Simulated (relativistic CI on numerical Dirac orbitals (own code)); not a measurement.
**Level scheme of Rg XLVIII**

These numbers are calculated, not measured: Dirac-Coulomb-Breit CI, orbitals from a KLI potential per configuration, model QED (radiative potential, 1s self-energy scaled to tabulated hydrogen-like ionisation energies up to Z = 110 and extrapolated), unscaled Slater integrals (own radial code, finite nucleus).

CI space (outside the closed core [Kr] 4d10): 4f14 5s2 5p2, 4f14 5s2 5p 5d, 4f14 5s 5p3, 4f14 5s2 5d2, 4f14 5p4, 4f14 5s2 5p 5f, 4f14 5s 5p2 5d, 4f14 5s2 5p 5g, 4f14 5s2 5f2, 4f14 5s 5p2 5f, 4f14 5p2 5d2, 4f12 5s2 5p4, 4f14 5s2 5d 5f, 4f14 5s 5p2 5g, 4f14 5s2 5p 6s, 4f14 5s 5p 5d2, 4f14 5p3 5d, 4f13 5s2 5p3, 4f14 5s2 5g2, 4f14 5s2 5d 6s, 4f13 5s 5p4, 4f14 5p2 5f2, 4f14 5s2 5d 5g, 4f14 5s2 5p 6p, 4f14 5s 5p 5d 5f, 4f14 5p3 5f, 4f14 5s2 5f 6s, 4f14 5s 5p 5d 6s, 4f14 5p3 6s, 4f14 5p2 5g2, 4f13 5s2 5p 5d2, 4f13 5s 5p3 5d, 4f14 5s 5p2 6s, 4f14 5s2 5p 6d, 4f13 5s2 5p2 5d, 4f14 5s2 5f 5g. Levels of other configurations are missing.

The lowest level is 4f14 5s2 5p2 3P_0, with 68 % of that term; Hund's rules for 4f14 5s2 5p2 give 3P with J = 0, in agreement.

```csv
No.,Configuration,Term,J,E (eV),%,Next component (%),jj configuration (%)
1,4f14 5s2 5p2,3P,0,0.000,68,32 1S,5p1/2^2 (100)
2,4f14 5s2 5p2,3P,1,250.075,100,,5p1/2 5p3/2 (100)
3,4f14 5s2 5p2,1D,2,253.587,65,34 3P,5p1/2 5p3/2 (100)
4,4f14 5s 5p3,3P°,2,360.411,48,25 5S°,5s 5p3/2 (99)
5,4f14 5s 5p3,3D°,1,373.222,30,30 1P°,5s 5p3/2 (97)
6,4f14 5s2 5p 5d,3F°,2,416.766,75,20 1D°,5p1/2 5d3/2 (100)
7,4f14 5s2 5p 5d,3D°,1,431.966,50,30 1P°,5p1/2 5d3/2 (97)
8,4f14 5s2 5p 5d,3P°,2,468.266,47,34 3D°,5p1/2 5d5/2 (99)
9,4f14 5s2 5p 5d,3F°,3,468.866,49,29 1F°,5p1/2 5d5/2 (99)
10,4f14 5s2 5p2,3P,2,506.576,65,34 1D,5p3/2^2 (99)
11,4f14 5s2 5p2,1S,0,514.702,67,32 3P,5p3/2^2 (99)
12,4f14 5s 5p2 5d,3D,1,527.988,47,36 5F,5s 5p1/2^2 5d3/2 (100)
13,4f14 5s 5p2 5d,3D,2,531.365,30,16 5F,5s 5p1/2^2 5d3/2 (99)
14,4f14 5s 5p2 5d,3D,3,577.356,37,18 5D,5s 5p1/2^2 5d5/2 (99)
15,4f14 5s 5p2 5d,3F,2,583.703,26,25 3D,5s 5p1/2^2 5d5/2 (98)
16,4f14 5s 5p3,3D°,2,605.345,50,47 5S°,5s 5p1/2 5p3/2^2 (99)
17,4f14 5s 5p3,3D°,3,613.998,98,1 4f14 5s2 5p 5d 3F°,5s 5p1/2 5p3/2^2 (98)
18,4f14 5s 5p3,3P°,0,618.537,97,3 4f14 5s2 5p 5d 3P°,5s 5p1/2 5p3/2^2 (97)
19,4f14 5s 5p3,3P°,1,626.263,34,25 3S°,5s 5p1/2 5p3/2^2 (97)
20,4f14 5s 5p3,1D°,2,626.881,73,15 3D°,5s 5p1/2 5p3/2^2 (95)
21,4f14 5s 5p3,3P°,1,627.853,31,29 3S°,5s 5p1/2 5p3/2^2 (99)
22,4f14 5s2 5p 5f,3G,3,669.349,73,19 1F,5p1/2 5f5/2 (99)
23,4f14 5s2 5p 5f,3F,2,675.084,45,31 1D,5p1/2 5f5/2 (99)
24,4f14 5s2 5p 5d,3D°,2,679.679,50,22 1D°,5p3/2 5d3/2 (95)
25,4f14 5s2 5p 5d,3P°,0,681.462,97,3 4f14 5s 5p3 3P°,5p3/2 5d3/2 (97)
26,4f14 5s2 5p 5d,3F°,3,681.719,50,36 1F°,5p3/2 5d3/2 (97)
27,4f14 5s2 5p 5d,3P°,1,681.870,56,37 3D°,5p3/2 5d3/2 (97)
28,4f14 5s2 5p 5f,3D,3,685.280,53,29 3F,5p1/2 5f7/2 (98)
29,4f14 5s2 5p 5f,3G,4,685.387,43,31 1G,5p1/2 5f7/2 (99)
30,4f13 5s2 5p3,3G,5,711.292,53,23 5F,4f7/2^7 5p3/2 (100)
31,4f13 5s2 5p3,3D,2,712.127,30,29 1D,4f7/2^7 5p3/2 (99)
32,4f13 5s2 5p3,3F,3,713.671,34,29 3D,4f7/2^7 5p3/2 (100)
33,4f14 5s2 5p 5d,3F°,4,714.106,99,,5p3/2 5d5/2 (99)
34,4f13 5s2 5p3,3F,4,715.593,50,18 1G,4f7/2^7 5p3/2 (100)
35,4f14 5s2 5p 5d,3P°,2,719.632,44,42 1D°,5p3/2 5d5/2 (98)
36,4f14 5s2 5p 5d,3D°,3,730.400,63,34 1F°,5p3/2 5d5/2 (97)
37,4f14 5s2 5p 5d,1P°,1,732.859,63,25 3P°,5p3/2 5d5/2 (98)
38,4f14 5p4,3P,2,736.822,61,30 1D,5p3/2^2 (91)
39,4f14 5p4,1S,0,744.165,59,32 3P,5p3/2^2 (91)
40,4f13 5s2 5p3,3D,1,745.507,61,23 5F,4f5/2^5 4f7/2^8 5p3/2 (100)
41,4f13 5s2 5p3,3G,4,748.112,27,25 1G,4f5/2^5 4f7/2^8 5p3/2 (100)
42,4f13 5s2 5p3,3F,2,749.553,46,19 5F,4f5/2^5 4f7/2^8 5p3/2 (99)
43,4f13 5s2 5p3,3F,3,751.099,33,30 3G,4f5/2^5 4f7/2^8 5p3/2 (99)
44,4f14 5s 5p2 5d,5D,0,768.805,82,15 3P,5s 5p1/2 5p3/2 5d3/2 (97)
45,4f14 5s 5p2 5d,5D,1,769.370,50,23 5F,5s 5p1/2 5p3/2 5d3/2 (99)
46,4f14 5s 5p2 5d,5F,2,769.588,44,23 3F,5s 5p1/2 5p3/2 5d3/2 (96)
47,4f14 5s 5p2 5d,5F,3,772.511,42,35 3F,5s 5p1/2 5p3/2 5d3/2 (98)
48,4f14 5s 5p2 5d,3G,4,780.221,32,28 3F,5s 5p1/2 5p3/2 5d3/2 (96)
49,4f14 5s 5p2 5f,3F°,2,782.252,45,32 5G°,5s 5p1/2^2 5f5/2 (99)
50,4f14 5s 5p2 5f,3F°,3,782.958,30,14 5G°,5s 5p1/2^2 5f5/2 (97)
51,4f14 5s 5p2 5d,3F,2,786.400,63,14 3P,5s 5p1/2 5p3/2 5d3/2 (96)
52,4f14 5s 5p2 5d,3D,3,788.085,29,21 1F,5s 5p1/2 5p3/2 5d3/2 (97)
53,4f14 5s 5p2 5d,3P,1,788.994,21,18 3D,5s 5p1/2 5p3/2 5d3/2 (98)
54,4f14 5s 5p2 5d,3D,2,789.803,31,22 3P,5s 5p1/2 5p3/2 5d3/2 (96)
55,4f14 5s 5p2 5d,3D,1,791.366,39,19 5P,5s 5p1/2 5p3/2 5d3/2 (98)
56,4f14 5s 5p2 5d,3G,3,791.714,35,24 3F,5s 5p1/2 5p3/2 5d3/2 (97)
57,4f14 5s2 5p 6s,3P°,0,794.639,100,,5p1/2 6s (100)
58,4f14 5s 5p2 5f,3F°,4,795.283,39,18 5D°,5s 5p1/2^2 5f7/2 (98)
59,4f14 5s2 5p 6s,3P°,1,795.556,67,33 1P°,5p1/2 6s (100)
60,4f14 5s 5p2 5f,3G°,3,799.284,25,25 3F°,5s 5p1/2^2 5f7/2 (97)
61,4f14 5s 5p2 5d,3D,1,801.370,41,23 3P,5s 5p1/2 5p3/2 5d3/2 (96)
62,4f14 5s 5p2 5d,3F,2,804.228,32,24 1D,5s 5p1/2 5p3/2 5d3/2 (94)
63,4f14 5s 5p2 5d,3P,0,804.497,75,17 1S,5s 5p1/2 5p3/2 5d3/2 (91)
64,4f14 5s 5p2 5d,5D,4,810.051,46,34 5F,5s 5p1/2 5p3/2 5d5/2 (99)
65,4f14 5s 5p2 5d,3G,5,819.636,62,37 5F,5s 5p1/2 5p3/2 5d5/2 (99)
66,4f14 5s 5p2 5d,3P,2,819.917,34,17 5P,5s 5p1/2 5p3/2 5d5/2 (98)
67,4f14 5s 5p2 5d,3F,3,825.326,43,19 5P,5s 5p1/2 5p3/2 5d5/2 (97)
68,4f14 5s 5p2 5d,3D,3,829.286,59,14 1F,5s 5p1/2 5p3/2 5d5/2 (98)
69,4f14 5s 5p2 5d,3P,1,829.415,36,33 3D,5s 5p1/2 5p3/2 5d5/2 (94)
70,4f14 5s 5p2 5d,1G,4,830.640,43,35 3F,5s 5p1/2 5p3/2 5d5/2 (96)
```

Energies count from the lowest computed level; ° marks odd parity. Filled j subshells are mostly left out of the jj labels.

The mean weight of the leading LS term, summed over parents, in these 70 levels is 52 %, and that of the leading jj configuration (from the same eigenvectors) 98 %, so jj coupling describes them better and the LS labels are nominal.

At this charge energies of transitions that change n are usually good to better than 1 %, and those within a shell (Δn = 0) to a few per cent.

LS names give the leading component of a level, which can be under half, so a name can repeat, a term be missing and a line seem to break the LS rules.

Time and hardware: the calculation behind this took 4.8 s of wall time on one thread (processor not recorded).
